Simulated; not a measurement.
Results of a calculation; reference values are marked as such.
Bh IV, configuration [Rn] 5f14 6d4. Level of theory: scalar-relativistic Kohn-Sham, LDA (Slater exchange, Perdew-Wang correlation), spin-polarised, spherical densities, finite nucleus; open shells are filled with parallel spins first (spin-orbit coupling, left out, can overturn this in heavy ions); Fermi nuclear charge, rms radius 5.97 fm (estimated from 0.836 A^(1/3) + 0.57 fm) (a radial shooting solver on a logarithmic mesh with Libxc functionals).

Radial electron density D(r) = 4 pi r^2 rho(r):

| r (bohr) | D(r) (e/bohr) | spin D(r) |
|---|---|---|
| 0.00246 | 115.9 | -0.000437 |
| 0.003334 | 140.0 | -0.000506 |
| 0.004519 | 158.1 | -0.000561 |
| 0.006075 | 164.6 | -0.000628 |
| 0.008234 | 157.4 | -0.000797 |
| 0.01116 | 143.5 | -0.00115 |
| 0.015 | 141.9 | -0.00129 |
| 0.02033 | 168.7 | 0.00119 |
| 0.02756 | 209.5 | 0.0135 |
| 0.03705 | 217.8 | 0.0461 |
| 0.05021 | 184.7 | 0.102 |
| 0.06805 | 181.7 | 0.138 |
| 0.09149 | 216.9 | 0.0766 |
| 0.124 | 186.9 | -0.0217 |
| 0.168 | 145.6 | 0.0930 |
| 0.2259 | 167.5 | 0.220 |
| 0.3062 | 119.2 | 0.0120 |
| 0.415 | 65.67 | 0.245 |
| 0.5624 | 65.21 | 0.452 |
| 0.7562 | 45.52 | -0.0987 |
| 1.025 | 25.03 | 0.768 |
| 1.389 | 12.98 | 2.54 |
| 1.867 | 5.200 | 2.54 |
| 2.531 | 1.459 | 1.17 |
| 3.43 | 0.2481 | 0.237 |
| 4.611 | 0.01865 | 0.0185 |
| 6.249 | 0.0003539 | 0.000354 |

D(r) has 5 maxima, at r = 0.00603, 0.0337, 0.0968, 0.230, 0.528 bohr, and minima at 0.0133, 0.0594, 0.165, 0.446 bohr, inside which lie 1.78, 10.58, 30.22, 62.95 electrons.

The calculation behind this took 0.29 s on one thread (processor not recorded).
